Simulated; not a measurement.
Consider the formal exchange of groups at a C–C bond: `FC(Cl)C=S` + trifluoromethane → `FC(Cl)C(F)(F)F` + `C=S`.

Calculated with an electronic-structure code (gas phase, PBE0-D4/def2-TZVP geometries, no zero-point term in ΔE). CCSD(T)/CBS adds triple-zeta CCSD(T) − MP2 to the extrapolated MP2 energy (def2 sets, frozen cores). This one scheme is used for every species. DFT in def2-TZVPP. B3LYP here is the variant with VWN-RPA as its local correlation; programs differ in this. HSE06 is defined as in plane-wave codes. One conformer a species, not always the lowest.

```tsv
level	ΔE (kJ/mol)
B97M-V	20.7
B3LYP-D4	27.8
BHLYP-D4	23.7
PBE-QIDH	25.3
PBE	30.1
HSE06	26.2
CAM-B3LYP	22.2
MP2/def2-QZVPP	30.2
```

**Question.** What does CCSD(T)/CBS give? (Best estimate.)

**Answer.** The program gave: +22.4 kJ/mol. The listed levels differ from it by -1.7, 5.4, 1.3, 2.9, 7.7, 3.8, -0.2, 7.8 kJ/mol.

Largest T1 diagnostic among the species: 0.016.

At CCSD(T), def2-SVP lies −7.0 kJ/mol from the extrapolated value and def2-TZVPP −0.4 kJ/mol. In def2-TZVPP, CCSD(T) changes the Hartree–Fock value by +3.1 kJ/mol (the triples alone add +1.5 kJ/mol) and MP2 changes it by +11.0 kJ/mol. From BLYP to BHLYP (50 % exact exchange), in def2-TZVPP and without D4, ΔE moves by −9.1 kJ/mol.

CCSD(T)/CBS has its own doubt, a few kJ/mol and more with outer-core shells, so smaller differences from it don't rank the levels.

Wall-clock times of runs on species here (4 to 8 atoms): PBE0-D4/def2-TZVPP single point (4 runs), 0.6 to 4.5 s each; B3LYP-D4/def2-TZVPP single point (4 runs), 0.85 to 7 s each; MP2/def2-QZVPP single point (2 runs), 25 to 29 s each; PBE0-D4/def2-TZVP vibrational analysis (4 runs), 11 s to 3 min each. They ran on 2 to 4 threads of various Arm Neoverse and Intel Xeon processors. The hosts were shared with other jobs. The program was a development build.
